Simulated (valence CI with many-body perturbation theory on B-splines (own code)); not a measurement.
Level structure of Rf72+

Calculated by configuration interaction combined with many-body perturbation theory (CI+MBPT): four valence electrons over a frozen Dirac-Fock core [Ar] 3d10, radial functions for each j: 11 s, 11 p, 9 d, 7 f, 5 g, 2 h, 1 i, with the one-electron correlation potential Σ1 (screened to all orders), the two-electron term Σ2, the three-electron term Σ3, Breit, model QED; selected single and double excitations, second order for the rest (own B-spline code, finite nucleus).

No measured spectrum was set against this ion. As an estimate, large intervals hold to a few tenths of a per cent, small ones and those within an open d or f shell to about a per cent.

Levels 1 to 45 of 72, with energies above the lowest level, (4s^2 4p1/2^2) J=0. "Leading %" is the weight of the configuration and term that name the level; weights of strongly mixed levels are sums over their largest components and can fall short. In the jj column 3d3/2^4 stands for four electrons in 3d with j = 3/2.

```tsv
No.	Configuration	Term	J	E (× 10³ cm⁻¹)	Leading %	Second component	Leading jj
1	4s2.4p2	3P	0	0.00	68	32 % 4s2.4p2 1S	4s^2 4p1/2^2 (100 %)
2	4s2.4p2	3P	1	4929.0	100		4s^2 4p1/2 4p3/2 (100 %)
3	4s2.4p2	1D	2	4981.5	66	34 % 4s2.4p2 3P	4s^2 4p1/2 4p3/2 (100 %)
4	4s.4p3	3P°	2	6426.6	49	24 % 4s.4p3 5S°	4s 4p1/2^2 4p3/2 (99 %)
5	4s.4p3	3D°	1	6608.6	30	30 % 4s.4p3 1P°	4s 4p1/2^2 4p3/2 (94 %)
6	4s2.4p.4d	3F°	2	7052.9	75	20 % 4s2.4p.4d 1D°	4s^2 4p1/2 4d3/2 (100 %)
7	4s2.4p.4d	3D°	1	7310.2	48	30 % 4s2.4p.4d 1P°	4s^2 4p1/2 4d3/2 (94 %)
8	4s2.4p.4d	3P°	2	8137.1	47	34 % 4s2.4p.4d 3D°	4s^2 4p1/2 4d5/2 (99 %)
9	4s2.4p.4d	3F°	3	8154.0	48	30 % 4s2.4p.4d 1F°	4s^2 4p1/2 4d5/2 (100 %)
10	4s.4p2.4d	3D	1	8567.2	48	34 % 4s.4p2.4d 5F	4s 4p1/2^2 4d3/2 (100 %)
11	4s.4p2.4d	3D	2	8622.0	30	15 % 4s.4p2.4d 5F	4s 4p1/2^2 4d3/2 (99 %)
12	4s.4p2.4d	3D	3	9616.8	38	17 % 4s.4p2.4d 5D	4s 4p1/2^2 4d5/2 (98 %)
13	4s.4p2.4d	3D	2	9722.6	26	24 % 4s.4p2.4d 3F	4s 4p1/2^2 4d5/2 (98 %)
14	4s2.4p2	3P	2	9952.7	65	34 % 4s2.4p2 1D	4s^2 4p3/2^2 (99 %)
15	4s2.4p2	1S	0	10074	67	32 % 4s2.4p2 3P	4s^2 4p3/2^2 (99 %)
16	4s2.4p.4f	3G	3	10388	73	19 % 4s2.4p.4f 1F	4s^2 4p1/2 4f5/2 (100 %)
17	4s2.4p.4f	3F	2	10478	45	32 % 4s2.4p.4f 1D	4s^2 4p1/2 4f5/2 (98 %)
18	4s2.4p.4f	3D	3	10743	53	30 % 4s2.4p.4f 3F	4s^2 4p1/2 4f7/2 (98 %)
19	4s2.4p.4f	3G	4	10748	42	32 % 4s2.4p.4f 1G	4s^2 4p1/2 4f7/2 (100 %)
20	4s.4p3	3D°	2	11285	49	48 % 4s.4p3 5S°	4s 4p1/2 4p3/2^2 (98 %)
21	4s.4p3	3D°	3	11407	97		4s 4p1/2 4p3/2^2 (97 %)
22	4s.4p3	3P°	0	11477	95	5 % 4s2.4p.4d 3P°	4s 4p1/2 4p3/2^2 (95 %)
23	4s.4p3	3P°	1	11587	39	22 % 4s.4p3 3S°	4s 4p1/2 4p3/2^2 (95 %)
24	4s.4p3	1D°	2	11594	70	14 % 4s.4p3 3D°	4s 4p1/2 4p3/2^2 (91 %)
25	4s.4p3	3S°	1	11619	32	28 % 4s.4p3 3P°	4s 4p1/2 4p3/2^2 (99 %)
26	4s.4p2.4f	3F°	2	11913	45	31 % 4s.4p2.4f 5G°	4s 4p1/2^2 4f5/2 (98 %)
27	4s.4p2.4f	3F°	3	11934	29	14 % 4s.4p2.4f 3G°	4s 4p1/2^2 4f5/2 (98 %)
28	4s2.4p.4d	3D°	2	12200	49	20 % 4s2.4p.4d 1D°	4s^2 4p3/2 4d3/2 (91 %)
29	4s2.4p.4d	3F°	3	12215	50	37 % 4s2.4p.4d 1F°	4s^2 4p3/2 4d3/2 (98 %)
30	4s2.4p.4d	3P°	0	12224	95	5 % 4s.4p3 3P°	4s^2 4p3/2 4d3/2 (95 %)
31	4s2.4p.4d	3P°	1	12225	53	37 % 4s2.4p.4d 3D°	4s^2 4p3/2 4d3/2 (95 %)
32	4s.4p2.4f	3F°	4	12237	40	17 % 4s.4p2.4f 5D°	4s 4p1/2^2 4f7/2 (100 %)
33	4s.4p2.4f	3F°	3	12288	25	23 % 4s.4p2.4f 3G°	4s 4p1/2^2 4f7/2 (98 %)
34	4s2.4p.4d	3F°	4	13014	99		4s^2 4p3/2 4d5/2 (99 %)
35	4p4	3P	2	13081	58	28 % 4p4 1D	4p1/2^2 4p3/2^2 (86 %)
36	4s2.4p.4d	1D°	2	13090	43	43 % 4s2.4p.4d 3P°	4s^2 4p3/2 4d5/2 (99 %)
37	4p4	1S	0	13191	55	29 % 4p4 3P	4p1/2^2 4p3/2^2 (84 %)
38	4s2.4p.4d	3D°	3	13233	66	32 % 4s2.4p.4d 1F°	4s^2 4p3/2 4d5/2 (98 %)
39	4s2.4p.4d	1P°	1	13280	62	26 % 4s2.4p.4d 3P°	4s^2 4p3/2 4d5/2 (98 %)
40	4s.4p2.4d	5D	1	13373	49	23 % 4s.4p2.4d 5F	4s 4p1/2 4p3/2 4d3/2 (100 %)
41	4s.4p2.4d	5D	0	13376	77	12 % 4s.4p2.4d 3P	4s 4p1/2 4p3/2 4d3/2 (92 %)
42	4s.4p2.4d	5F	2	13382	43	16 % 4s.4p2.4d 3F	4s 4p1/2 4p3/2 4d3/2 (94 %)
43	4s.4p2.4d	5F	3	13419	41	35 % 4s.4p2.4d 3F	4s 4p1/2 4p3/2 4d3/2 (99 %)
44	4s.4p2.4d	3G	4	13531	33	20 % 4s.4p2.4d 1G	4s 4p1/2 4p3/2 4d3/2 (98 %)
45	4s.4p2.4d	3F	2	13624	62	11 % 4s.4p2.4d 3P	4s 4p1/2 4p3/2 4d3/2 (95 %)
```

The ionisation energy to 4s2.4p 2P°_1/2 of the next ion comes out as 6101.4 eV (NIST: 6100 ± 70 eV (theoretical)). All 72 levels together are meant to be complete up to 15172 × 10³ cm⁻¹.

Run time: the run behind this took 3.1 min on one thread of Arm Neoverse V2. The host was shared with other jobs, which can slow a run.
